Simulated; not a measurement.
The numbers below are computed, except where a source is named.
Fr II, configuration [Rn]. Level of theory: scalar-relativistic Kohn-Sham, LB94 model potential, spin-polarised, spherical densities, finite nucleus; Fermi nuclear charge, rms radius 5.6951 fm (a radial shooting solver on a logarithmic mesh with Libxc functionals).

Normalised radial functions P(r) = r R(r), r in bohr:

| r | 5p | 5d | 6s |
|---|---|---|---|
| 0.0006698 | 0.0021 | 0.0000 | 0.0389 |
| 0.0009005 | 0.0034 | 0.0000 | 0.0478 |
| 0.00122 | 0.0056 | 0.0000 | 0.0585 |
| 0.001641 | 0.0090 | 0.0001 | 0.0702 |
| 0.002206 | 0.0145 | 0.0001 | 0.0829 |
| 0.00299 | 0.0235 | 0.0003 | 0.0958 |
| 0.00402 | 0.0374 | 0.0007 | 0.1065 |
| 0.005448 | 0.0596 | 0.0016 | 0.1122 |
| 0.007324 | 0.0920 | 0.0035 | 0.1082 |
| 0.009926 | 0.1399 | 0.0076 | 0.0884 |
| 0.01335 | 0.2021 | 0.0160 | 0.0484 |
| 0.01794 | 0.2750 | 0.0327 | -0.0136 |
| 0.02432 | 0.3432 | 0.0654 | -0.0914 |
| 0.03269 | 0.3664 | 0.1211 | -0.1552 |
| 0.04431 | 0.2896 | 0.2099 | -0.1639 |
| 0.05957 | 0.0737 | 0.3194 | -0.0769 |
| 0.08074 | -0.2554 | 0.4117 | 0.0966 |
| 0.1085 | -0.4966 | 0.3939 | 0.2328 |
| 0.1459 | -0.3905 | 0.1771 | 0.1708 |
| 0.1978 | 0.1550 | -0.2339 | -0.1201 |
| 0.2659 | 0.6857 | -0.5736 | -0.3363 |
| 0.3604 | 0.5507 | -0.4984 | -0.1356 |
| 0.4845 | -0.3143 | 0.0800 | 0.3331 |
| 0.6567 | -1.1583 | 0.8082 | 0.4705 |
| 0.8829 | -1.2378 | 1.1364 | -0.0184 |
| 1.187 | -0.7452 | 0.9459 | -0.6753 |
| 1.609 | -0.2542 | 0.5056 | -0.9055 |
| 2.163 | -0.0496 | 0.1808 | -0.6586 |
| 2.931 | -0.0045 | 0.0388 | -0.2936 |
| 3.941 | -0.0002 | 0.0048 | -0.0802 |
| 5.341 | 0.0000 | 0.0002 | -0.0109 |
| 7.181 | 0.0000 | 0.0000 | -0.0007 |

5p: eigenvalue -156.61 eV, 3 radial nodes at r = 0.0641, 0.184, 0.441 bohr, <r> = 0.845 bohr, 90 % of the charge inside 1.21 bohr. 5d: eigenvalue -70.271 eV, 2 radial nodes at r = 0.168, 0.469 bohr, <r> = 1.03 bohr, 90 % of the charge inside 1.51 bohr. 6s: eigenvalue -39.720 eV, 5 radial nodes at r = 0.0169, 0.0689, 0.177, 0.394, 0.876 bohr, <r> = 1.73 bohr, 90 % of the charge inside 2.49 bohr.

The run behind this took 8.3 s of wall time on one thread (processor not recorded).
